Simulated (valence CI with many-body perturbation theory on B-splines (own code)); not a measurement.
# Db LV: E2, M1 decay

Level of theory: configuration interaction combined with many-body perturbation theory (CI+MBPT): five valence electrons over a frozen Dirac-Fock core [Kr] 4d10, radial functions for each j: 7 s, 7 p, 7 d, 7 f, 4 g, 2 h, with the one-electron correlation potential Σ1, the two-electron term Σ2, the three-electron term Σ3, Breit, model QED; selected CI, second order for the rest, scaled by the run's own slope (own B-spline code, finite nucleus).

No measured spectrum was set against this ion. As an estimate, large intervals hold to a few tenths of a per cent, small ones and those within an open d or f shell to about a per cent. Among the levels kept, up to 920 cm⁻¹ of a level comes from second order outside the variational space, and about a tenth of that is noise between levels of different J, which matters for small intervals. Only levels of the ground parity were solved; by the run's estimate the other parity begins above the list, which can be wrong where configurations are misplaced. The start configuration was taken from a lighter ion of the sequence.

Lines 51 to 100 of 120 in falling wavelength, among levels below 160.00 eV, chosen from the decays that carry over 1 % of a level's rate. Wavelengths and rates use the calculated energies. Electric multipoles are in the length gauge, E1 and E2 with the static RPA response of the core. S is in atomic units (e²a₀⁴ for E2 and M2, e²a₀⁶ for E3), for M1 in squared Bohr magnetons. Weak lines are less certain than strong ones. Lines between different terms over intervals too small for the method are left out, as are lines whose strength nearly cancels.

Levels are named by their leading jj configuration (3d3/2^4 stands for four electrons in 3d with j = 3/2), which in mixed levels can hold well under half, so a name can repeat and another be missing. Letters in brackets count levels of one name in rising energy.

```tsv
λ vac (Å)	Upper	Lower	Type	A (s⁻¹)	S (a.u.)
520.5	(4f5/2^3 4f7/2^2) J=11/2 [a]	(4f5/2^4 4f7/2) J=11/2 [a]	M1	1.06e+05	6.68e+00
517.3	(4f5/2^3 4f7/2^2) J=13/2 [a]	(4f5/2^4 4f7/2) J=13/2	M1	1.60e+05	1.15e+01
514.4	(4f5/2^3 4f7/2^2) J=5/2 [b]	(4f5/2^4 4f7/2) J=7/2 [b]	M1	4.55e+04	1.38e+00
509.8	(4f5/2^4 4f7/2) J=7/2 [c]	(4f5/2^4 4f7/2) J=9/2 [a]	M1	5.71e+03	2.24e-01
507.5	(4f5/2^3 4f7/2^2) J=11/2 [b]	(4f5/2^4 4f7/2) J=9/2 [b]	M1	1.09e+04	6.35e-01
501.6	(4f5/2^3 4f7/2^2) J=13/2 [a]	(4f5/2^4 4f7/2) J=11/2 [a]	M1	8.84e+04	5.79e+00
498.8	(4f5/2^3 4f7/2^2) J=5/2 [c]	(4f5/2^4 4f7/2) J=5/2 [b]	M1	1.99e+04	5.50e-01
498.6	(4f5/2^3 4f7/2^2) J=7/2 [b]	(4f5/2^4 4f7/2) J=7/2 [b]	M1	3.61e+04	1.33e+00
491.3	(4f5/2^4 4f7/2) J=7/2 [a]	(4f5/2^5) J=5/2	M1	3.16e+05	1.11e+01
489.0	(4f5/2^3 4f7/2^2) J=9/2 [b]	(4f5/2^4 4f7/2) J=7/2 [b]	M1	6.01e+04	2.60e+00
487.7	(4f5/2^3 4f7/2^2) J=11/2 [a]	(4f5/2^4 4f7/2) J=9/2 [a]	M1	1.79e+05	9.26e+00
478.5	(4f5/2^3 4f7/2^2) J=15/2 [a]	(4f5/2^4 4f7/2) J=15/2	M1	2.49e+05	1.62e+01
468.4	(4f5/2^3 4f7/2^2) J=9/2 [d]	(4f5/2^4 4f7/2) J=9/2 [b]	M1	5.08e+03	1.93e-01
468.3	(4f5/2^3 4f7/2^2) J=11/2 [c]	(4f5/2^4 4f7/2) J=9/2 [b]	M1	6.32e+04	2.89e+00
463.9	(4f5/2^3 4f7/2^2) J=9/2 [c]	(4f5/2^4 4f7/2) J=7/2 [b]	M1	9.84e+04	3.64e+00
461.8	(4f5/2^4 4f7/2) J=5/2 [a]	(4f5/2^5) J=5/2	M1	2.72e+05	5.96e+00
455.7	(4f5/2^3 4f7/2^2) J=3/2 [a]	(4f5/2^4 4f7/2) J=1/2	M1	2.38e+05	3.34e+00
447.6	(4f5/2^3 4f7/2^2) J=1/2 [a]	(4f5/2^4 4f7/2) J=1/2	M1	6.52e+04	4.34e-01
445.2	(4f5/2^4 4f7/2) J=3/2 [a]	(4f5/2^5) J=5/2	M1	1.66e+05	2.17e+00
444.0	(4f5/2^3 4f7/2^2) J=5/2 [a]	(4f5/2^4 4f7/2) J=3/2 [a]	M1	1.76e+05	3.43e+00
442.6	(4f5/2^3 4f7/2^2) J=17/2 [a]	(4f5/2^4 4f7/2) J=15/2	M1	2.02e+05	1.17e+01
439.3	(4f5/2^3 4f7/2^2) J=15/2 [b]	(4f5/2^4 4f7/2) J=13/2	M1	1.34e+05	6.73e+00
428.6	(4f5/2^3 4f7/2^2) J=5/2 [a]	(4f5/2^4 4f7/2) J=5/2 [a]	M1	2.53e+05	4.43e+00
424.1	(4f5/2^3 4f7/2^2) J=9/2 [a]	(4f5/2^4 4f7/2) J=7/2 [a]	M1	5.39e+05	1.52e+01
423.7	(4f5/2^3 4f7/2^2) J=7/2 [b]	(4f5/2^4 4f7/2) J=9/2 [a]	M1	1.68e+05	3.78e+00
420.3	(4f5/2^3 4f7/2^2) J=9/2 [d]	(4f5/2^4 4f7/2) J=7/2 [b]	M1	2.48e+04	6.82e-01
420.3	(4f5/2^3 4f7/2^2) J=11/2 [b]	(4f5/2^4 4f7/2) J=13/2	M1	1.45e+04	4.79e-01
420.2	(4f5/2^3 4f7/2^2) J=3/2 [a]	(4f5/2^4 4f7/2) J=3/2 [a]	M1	1.40e+05	1.54e+00
420.0	(4f5/2^3 4f7/2^2) J=9/2 [c]	(4f5/2^4 4f7/2) J=11/2 [a]	M1	3.80e+04	1.04e+00
419.8	(4f5/2^4 4f7/2) J=7/2 [c]	(4f5/2^4 4f7/2) J=5/2 [a]	M1	9.26e+03	2.03e-01
418.5	(4f5/2^3 4f7/2^2) J=13/2 [b]	(4f5/2^4 4f7/2) J=13/2	M1	3.03e+04	1.15e+00
416.7	(4f5/2^3 4f7/2^2) J=9/2 [b]	(4f5/2^4 4f7/2) J=9/2 [a]	M1	7.80e+04	2.09e+00
413.4	(4f5/2^3 4f7/2^2) J=1/2 [a]	(4f5/2^4 4f7/2) J=3/2 [a]	M1	3.66e+05	1.92e+00
412.0	(4f5/2^3 4f7/2^2) J=5/2 [c]	(4f5/2^4 4f7/2) J=7/2 [b]	M1	3.69e+04	5.73e-01
411.3	(4f5/2^4 4f7/2) J=1/2	(4f5/2^5) J=5/2	E2	3.03e+01	6.36e-04
409.9	(4f5/2^3 4f7/2^2) J=11/2 [b]	(4f5/2^4 4f7/2) J=11/2 [a]	M1	6.33e+04	1.94e+00
408.2	(4f5/2^3 4f7/2^2) J=13/2 [b]	(4f5/2^4 4f7/2) J=11/2 [a]	M1	1.20e+04	4.25e-01
408.2	(4f5/2^3 4f7/2^2) J=13/2 [c]	(4f5/2^4 4f7/2) J=13/2	M1	3.25e+03	1.15e-01
407.2	(4f5/2^3 4f7/2^2) J=7/2 [a]	(4f5/2^4 4f7/2) J=5/2 [a]	M1	3.09e+05	6.18e+00
406.5	(4f5/2^3 4f7/2^2) J=3/2 [a]	(4f5/2^4 4f7/2) J=5/2 [a]	M1	3.48e+04	3.46e-01
406.0	(4f5/2^3 4f7/2^2) J=5/2 [a]	(4f5/2^4 4f7/2) J=7/2 [a]	M1	2.06e+05	3.06e+00
398.4	(4f5/2^3 4f7/2^2) J=9/2 [c]	(4f5/2^4 4f7/2) J=9/2 [a]	M1	9.78e+03	2.29e-01
398.3	(4f5/2^3 4f7/2^2) J=13/2 [c]	(4f5/2^4 4f7/2) J=11/2 [a]	M1	7.53e+04	2.47e+00
398.0	(4f5/2^4 4f7/2) J=7/2 [c]	(4f5/2^4 4f7/2) J=7/2 [a]	M1	4.36e+03	8.15e-02
389.2	(4f5/2^3 4f7/2^2) J=11/2 [b]	(4f5/2^4 4f7/2) J=9/2 [a]	M1	1.30e+04	3.41e-01
387.4	(4f5/2^3 4f7/2^2) J=19/2	(4f5/2^4 4f7/2) J=15/2	E2	7.38e+00	1.15e-03
386.7	(4f5/2^3 4f7/2^2) J=7/2 [a]	(4f5/2^4 4f7/2) J=7/2 [a]	M1	1.10e+05	1.88e+00
383.9	(4f5/2^3 4f7/2^2) J=9/2 [d]	(4f5/2^4 4f7/2) J=11/2 [a]	M1	1.11e+05	2.33e+00
383.9	(4f5/2^3 4f7/2^2) J=11/2 [c]	(4f5/2^4 4f7/2) J=11/2 [a]	M1	2.21e+04	5.55e-01
379.0	(4f5/2^3 4f7/2^2) J=5/2 [b]	(4f5/2^4 4f7/2) J=3/2 [a]	M1	9.22e+04	1.12e+00
```

The run behind this took 5.9 min of wall time on one thread of Intel Xeon at 2.3 GHz. The host was shared with other jobs, which can slow a run.
